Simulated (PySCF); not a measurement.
The numbers are results of TPSSh-D3(BJ)/def2-TZVP // B3LYP-D3(BJ)/def2-TZVP (PySCF), not measurements. All species are isolated molecules in the gas phase. Excitations are Tamm–Dancoff values on a coarser integration grid. The basis has no diffuse functions, so Rydberg states are missing or too high.

Reference species (SMILES): `N#CC(C)=O` (neutral, multiplicity 1).

* **S1–T1 gap (TDA)**: 0.65 eV
* **HOMO–LUMO gap**: 4.84 eV

Changed species: `CC(=O)[SiH3]` (X = silyl; the reference has X = cyano).

### Question
Give the shifts of the S1–T1 gap (TDA) and HOMO–LUMO gap.

### Answer
the S1–T1 gap (TDA) increases by 0.11 eV, to 0.76 eV; the HOMO–LUMO gap falls by 0.45 eV, to 4.39 eV.
